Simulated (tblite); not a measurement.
C₅H₁₀NPSi.
Numbering: `[CH3:1][C@@:2]1([C:3]#[N:4])[CH2:5][C@H:6]1[SiH2:7][PH2:8]` (hydrogens: H9, H10, H11 on C1; H12, H13 on C5; H14 on C6; H15, H16 on Si7; H17, H18 on P8)

Computed with GFN2-xTB (tblite), gas phase: L-BFGS steps from a force-field or distance-geometry start until the largest atomic force falls under 0.01 eV/Å.

Step 22: E = -623.3864 eV
```
atom  x, y, z in Å  |  force x, y, z in eV/Å
C1      1.3476   -0.6028    1.0153   -0.007  -0.033   0.053
C2      1.2096    0.2767   -0.2068   -0.093   0.069   0.087
C3      1.9793    1.4739   -0.1406    0.042  -0.002  -0.071
N4      2.5786    2.4495   -0.1047    0.000  -0.025   0.020
C5      0.9939   -0.3196   -1.5691    0.006  -0.016  -0.021
C6     -0.1239    0.4401   -0.9239    0.058   0.058  -0.030
Si7    -1.7262   -0.3679   -0.3340    0.041   0.015  -0.064
P8     -2.0789    0.2003    1.8041   -0.028  -0.007   0.063
H9      2.3837   -0.6252    1.3502    0.022  -0.015  -0.029
H10     0.7376   -0.2236    1.8349    0.009   0.027   0.012
H11     1.0342   -1.6196    0.7944   -0.047  -0.025  -0.030
H12     1.5057    0.1182   -2.4128    0.007   0.036  -0.044
H13     0.9126   -1.3937   -1.6230    0.014  -0.064   0.015
H14    -0.2638    1.4359   -1.3341   -0.046   0.024   0.012
H15    -2.7847    0.1168   -1.2306    0.011  -0.044  -0.008
H16    -1.6477   -1.8293   -0.4319    0.037  -0.014   0.008
H17    -3.0853   -0.7331    1.9785   -0.029   0.019   0.021
H18    -2.9811    1.2098    1.5224    0.005  -0.003   0.005
```

Step 23: E = -623.3883 eV
```
atom  x, y, z in Å  |  force x, y, z in eV/Å
C1      1.3456   -0.6012    1.0144   -0.015  -0.043   0.064
C2      1.2098    0.2769   -0.2077   -0.073   0.025   0.066
C3      1.9811    1.4719   -0.1419    0.084   0.046  -0.060
N4      2.5823    2.4464   -0.1025   -0.012  -0.042   0.014
C5      0.9947   -0.3180   -1.5705   -0.036  -0.010  -0.039
C6     -0.1220    0.4433   -0.9246    0.034   0.039  -0.020
Si7    -1.7192   -0.3718   -0.3319    0.003   0.022  -0.059
P8     -2.0804    0.1974    1.8055   -0.043  -0.008   0.060
H9      2.3818   -0.6334    1.3482    0.026  -0.010  -0.038
H10     0.7410   -0.2120    1.8324   -0.001   0.023   0.046
H11     1.0210   -1.6152    0.7975   -0.046  -0.029  -0.031
H12     1.5097    0.1215   -2.4110    0.007   0.035  -0.059
H13     0.8993   -1.3909   -1.6337    0.055  -0.050   0.040
H14    -0.2656    1.4392   -1.3308   -0.038   0.047   0.000
H15    -2.7803    0.1069   -1.2297    0.017  -0.051  -0.004
H16    -1.6346   -1.8335   -0.4242    0.037  -0.008   0.005
H17    -3.0930   -0.7308    1.9761   -0.014   0.015   0.017
H18    -2.9800    1.2094    1.5228    0.017  -0.001  -0.001
```

Step 24: E = -623.3899 eV
```
atom  x, y, z in Å  |  force x, y, z in eV/Å
C1      1.3437   -0.6005    1.0147   -0.025  -0.032   0.046
C2      1.2084    0.2779   -0.2073   -0.023  -0.021   0.016
C3      1.9833    1.4704   -0.1441    0.089   0.054  -0.034
N4      2.5861    2.4437   -0.1006   -0.010  -0.040   0.004
C5      0.9950   -0.3170   -1.5720   -0.053   0.009  -0.036
C6     -0.1201    0.4468   -0.9256   -0.006   0.016  -0.010
Si7    -1.7131   -0.3746   -0.3312   -0.028   0.018  -0.023
P8     -2.0826    0.1947    1.8075   -0.039  -0.010   0.036
H9      2.3808   -0.6403    1.3454    0.015  -0.008  -0.043
H10     0.7440   -0.2026    1.8314   -0.004   0.010   0.072
H11     1.0094   -1.6119    0.7989   -0.040  -0.020  -0.021
H12     1.5135    0.1245   -2.4100   -0.005   0.017  -0.049
H13     0.8894   -1.3895   -1.6412    0.086  -0.014   0.054
H14    -0.2682    1.4428   -1.3287   -0.023   0.059  -0.010
H15    -2.7762    0.0977   -1.2294    0.013  -0.051  -0.009
H16    -1.6230   -1.8369   -0.4182    0.037   0.003   0.003
H17    -3.1002   -0.7283    1.9753   -0.009   0.006   0.011
H18    -2.9790    1.2092    1.5236    0.024   0.004  -0.007
```

Question: Estimate the geometry and energy of step 25. (The exact step hangs on the optimiser's Hessian estimate; all steps are aligned on step 24, rigid shifts and turns removed.)

Answer: E = -623.3911 eV, largest force 0.114 eV/Å
```
atom  x, y, z in Å  |  force x, y, z in eV/Å
C1      1.3419   -0.6006    1.0156   -0.029  -0.007   0.010
C2      1.2066    0.2790   -0.2065    0.025  -0.039  -0.031
C3      1.9856    1.4696   -0.1464    0.061   0.022  -0.006
N4      2.5893    2.4420   -0.0995    0.006  -0.023  -0.006
C5      0.9946   -0.3162   -1.5734   -0.046   0.027  -0.018
C6     -0.1191    0.4498   -0.9268   -0.039   0.003  -0.002
Si7    -1.7093   -0.3760   -0.3314   -0.040   0.007   0.022
P8     -2.0848    0.1927    1.8094   -0.020  -0.011   0.007
H9      2.3805   -0.6449    1.3422   -0.004  -0.011  -0.043
H10     0.7460   -0.1972    1.8325    0.003  -0.008   0.077
H11     1.0014   -1.6101    0.7985   -0.034  -0.005  -0.003
H12     1.5164    0.1267   -2.4097   -0.021  -0.004  -0.027
H13     0.8850   -1.3892   -1.6441    0.097   0.021   0.056
H14    -0.2708    1.4460   -1.3279   -0.006   0.053  -0.013
H15    -2.7733    0.0908   -1.2298    0.000  -0.045  -0.020
H16    -1.6149   -1.8389   -0.4149    0.037   0.013   0.002
H17    -3.1055   -0.7262    1.9761   -0.012  -0.006   0.005
H18    -2.9783    1.2091    1.5245    0.023   0.010  -0.010
```

The energy changes by -0.0012 eV. The first-order estimate −F·Δx gives -0.0017 eV and the mean of the old and new forces, exact on a quadratic surface, -0.0012 eV. The step makes an angle of 71° with the force vector and moves no atom by more than 0.009 Å.

What follows is the cost of the whole relaxation. Time: 4.0 s wall, 3.1 s CPU. Hardware: one thread, Intel Xeon at 2.50 GHz (x86_64), shared host with 64 logical CPUs at a one-minute load of 63.
